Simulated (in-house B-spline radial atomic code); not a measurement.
Radial electron density of Ra⁵⁺, [Xe] 4f14 5d10 6s2 6p3. Method: Dirac-Hartree-Fock, average of configuration, Fermi nucleus of rms radius 5.7211 fm. Calculated with a radial B-spline atomic code at the basis-set limit.

Columns: r (bohr), 4πr²n(r) (electrons per bohr), bar.

```
0.000352    3.973 #
0.000439    5.547 #
0.000546    7.661 ##
 0.00068    10.53 ###
0.000847    14.38 ####
 0.00106    19.59 #####
 0.00131    25.99 #######
 0.00164    34.66 #########
 0.00204    45.18 ############
 0.00254    57.94 ###############
 0.00316    72.64 ###################
 0.00393    88.67 #######################
  0.0049      105 ###########################
  0.0061    119.3 ###############################
 0.00759    129.5 ##################################
 0.00946    133.4 ###################################
  0.0118    130.4 ##################################
  0.0147    123.1 ################################
  0.0183    117.5 ###############################
  0.0227    120.5 ###############################
  0.0283    135.6 ###################################
  0.0353    156.7 #########################################
  0.0439    168.4 ############################################
  0.0547    160.1 ##########################################
  0.0681    140.9 #####################################
  0.0848    135.9 ####################################
   0.106    153.2 ########################################
   0.131    160.8 ##########################################
   0.164    132.8 ###################################
   0.204    99.74 ##########################
   0.254    101.6 ###########################
   0.316      114 ##############################
   0.393    93.59 ########################
    0.49    56.08 ###############
    0.61    37.19 ##########
    0.76    32.12 ########
   0.946    24.02 ######
    1.18    14.04 ####
    1.47    7.931 ##
    1.83    4.612 #
    2.27    2.187 #
    2.83   0.6503 
    3.53   0.1048 
    4.39 0.008232 
    5.47 0.000251 
    6.81 2.461e-06
```

On this grid the curve has 4 maxima, near 0.00946, 0.0439, 0.131, 0.316 bohr.

The 6p1/2 radial function P(r) = rR(r), positive near the nucleus, with its small component Q(r) (sign convention: Q ≈ (P' + κP/r)/2c):

```
r (bohr)         P           Q
0.000227  0.001937    0.005653
0.000352  0.002993    0.007919
0.000546  0.004508       0.011
0.000847  0.006782     0.01513
 0.00131    0.0103     0.02052
 0.00204   0.01609     0.02745
 0.00316   0.02554     0.03558
  0.0049   0.04124     0.04413
 0.00759   0.06632     0.05084
  0.0118    0.1031     0.05159
  0.0183    0.1443     0.04076
  0.0283    0.1609     0.01563
  0.0439   0.09388     -0.0159
  0.0681  -0.08777     -0.0296
   0.106    -0.226   -0.007541
   0.164  -0.01359     0.01961
   0.254    0.3173    0.007522
   0.393  -0.00714     -0.0139
    0.61   -0.4918   -0.003348
   0.946   0.08354    0.009014
    1.47    0.8648    0.003892
    2.27     0.644   -0.001094
    3.53    0.1332  -0.0005842
    5.47   0.00526  -3.095e-05
```

A run of the calculation behind this took 1.8 s of wall time on one thread (processor not recorded).
